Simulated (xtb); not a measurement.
A geometry relaxed with GFN2-xTB run with xtb, charge 0, multiplicity 3:

```xyz
2

Al     0.7692     0.0000     0.0000
H     -0.7692     0.0000     0.0000
```

Problem. Write the SMILES and the bond lengths and angles.

Solution. `[AlH]`
Bond lengths (Å): Al1–H2 1.538.
